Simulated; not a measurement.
Results of a calculation; reference values are marked as such.
Species: Br2+. Configuration: [Ar] 3d10 4s2 4p3 (the NIST ground configuration). Level of theory: Dirac Kohn-Sham, BLYP, spin-unpolarised, spherical densities, point nucleus; open shells are shared between the two j in proportion to 2j + 1 (a radial shooting solver on a logarithmic mesh with Libxc functionals).

Normalised radial functions P(r) = r R(r) (large component), r in bohr:

r	3p1/2	4s1/2	4p3/2
0.001906	0.0034	0.0360	0.0006
0.002542	0.0053	0.0465	0.0010
0.003391	0.0083	0.0595	0.0017
0.004522	0.0133	0.0754	0.0030
0.006032	0.0215	0.0941	0.0051
0.008045	0.0349	0.1150	0.0087
0.01073	0.0564	0.1366	0.0147
0.01431	0.0906	0.1557	0.0245
0.01909	0.1434	0.1668	0.0399
0.02546	0.2219	0.1619	0.0632
0.03395	0.3318	0.1309	0.0963
0.04529	0.4726	0.0644	0.1392
0.0604	0.6280	-0.0388	0.1874
0.08056	0.7544	-0.1626	0.2274
0.1075	0.7735	-0.2628	0.2344
0.1433	0.5879	-0.2726	0.1772
0.1911	0.1376	-0.1358	0.0359
0.2549	-0.5145	0.1301	-0.1663
0.34	-1.1405	0.3889	-0.3434
0.4535	-1.4469	0.4367	-0.3731
0.6049	-1.3000	0.1610	-0.1805
0.8068	-0.8539	-0.3307	0.1878
1.076	-0.4009	-0.7653	0.5743
1.435	-0.1269	-0.9020	0.7972
1.914	-0.0245	-0.7104	0.7584
2.553	-0.0025	-0.3814	0.5189
3.405	-0.0001	-0.1334	0.2493
4.542	0.0000	-0.0274	0.0772
6.057	0.0000	-0.0028	0.0134
8.079	0.0000	-0.0001	0.0011
10.78	0.0000	0.0000	0.0000

3p1/2: eigenvalue -201.91 eV, 1 radial node at r = 0.204 bohr, <r> = 0.557 bohr, 90 % of the charge inside 0.851 bohr. 4s1/2: eigenvalue -41.726 eV, 3 radial nodes at r = 0.0548, 0.224, 0.670 bohr, <r> = 1.59 bohr, 90 % of the charge inside 2.34 bohr. 4p3/2: eigenvalue -27.881 eV, 2 radial nodes at r = 0.202, 0.704 bohr, <r> = 1.87 bohr, 90 % of the charge inside 2.80 bohr.

Time and hardware: the calculation behind this took 0.11 s of wall time on one thread of Arm Neoverse V2. The host was shared with other jobs, which can slow a run.
